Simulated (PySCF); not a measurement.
Species: [RuCp(CO)2(C(OH)H)]+, C8H7O3Ru (charge +1 and singlet state).
Cartesian coordinates in Å at the PBE0-D3(BJ)/def2-SVP level; atoms count from 1:
```xyz
19
C8H7O3Ru angstrom
Ru     0.0440    0.2163   -0.3510
C     -0.9029    0.5150    1.6656
C      0.2346    1.3926    1.5941
C      1.3880    0.5918    1.4445
C      0.9861   -0.7884    1.4249
C     -0.4281   -0.8235    1.5892
H     -1.9380    0.8213    1.8150
H      0.2123    2.4804    1.6525
H      2.4119    0.9574    1.3603
H      1.6539   -1.6470    1.3681
H     -1.0445   -1.7206    1.6492
C      1.4613    0.3811   -1.5986
O      2.3283    0.4692   -2.3258
C     -0.9721    1.4967   -1.3105
O     -1.5869    2.2767   -1.8599
C     -0.7066   -1.2199   -1.4031
O     -0.9202   -1.2011   -2.6772
H     -0.9883   -2.1775   -0.9245
H     -1.2957   -2.0271   -3.0282
```

Level of theory: PBE0-D3(BJ)/def2-SVP geometry optimisation, gas phase, def2 core potentials past Kr (PySCF).

(1) Which atoms are bound to Ru1, and at what distances?

(2) List the angles at Ru1, the widest 15.

(3) Describe the arrangement about Ru1 in numbers.

(4) What are the other bond lengths?

(5) Give some angles away from the centre.

(6) What are the rotational constants (commonest isotopes, rigid rotor)?

Answers

(1) 8 atoms: C14 1.895 Å, C12 1.895 Å, C16 1.932 Å, C5 2.247 Å, C2 2.248 Å, C6 2.251 Å, C4 2.274 Å, C3 2.281 Å. The nearest atom not counted as bound is H18, at 2.67 Å.

(2) 
| angle | degrees | distance of the outer atoms (Å) |
| --- | --- | --- |
| C5–Ru1–C14 | 157.9 | 4.07 |
| C2–Ru1–C12 | 153.4 | 4.03 |
| C3–Ru1–C16 | 151.7 | 4.09 |
| C4–Ru1–C16 | 141.5 | 3.97 |
| C6–Ru1–C12 | 139.8 | 3.90 |
| C6–Ru1–C14 | 129.5 | 3.75 |
| C4–Ru1–C14 | 127.2 | 3.74 |
| C3–Ru1–C12 | 117.0 | 3.57 |
| C2–Ru1–C16 | 115.1 | 3.53 |
| C5–Ru1–C16 | 105.1 | 3.32 |
| C5–Ru1–C12 | 104.2 | 3.28 |
| C2–Ru1–C14 | 98.0 | 3.13 |
| C3–Ru1–C14 | 97.4 | 3.15 |
| C4–Ru1–C12 | 93.6 | 3.05 |
| C6–Ru1–C16 | 92.6 | 3.03 |

(3) Angles from 36.1° to 157.9°. Some of the bound atoms are bonded to each other. The Ru–C distances aren't all alike: 1.895 to 2.281 Å.

(4) C2–C3, C4–C5 1.438 Å; C2–C6, C5–C6 1.423 Å; C3–C4 1.412 Å; C12–O13, C14–O15 1.135 Å; C16–O17 1.292 Å. (A selection.)

(5) Ru1–C2–C3 72.7°, Ru1–C2–C6 71.7°, C3–C2–C6 107.9°, Ru1–C3–C2 70.2°, C3–C4–C5 108.5°, Ru1–C12–O13 178.5°, Ru1–C16–O17 126.2°.

(6) A = 1105, B = 743.6, C = 697.5 MHz: an asymmetric top.

Point group: C1 (no symmetry element, even within 0.4 Å). Charge +1, singlet. No frequency check.

On an Intel Xeon Platinum 8488C with one thread, shared host, this took 5.7 min of wall time and 1.2 GiB of memory at its peak. That covers the optimisation of the geometry.
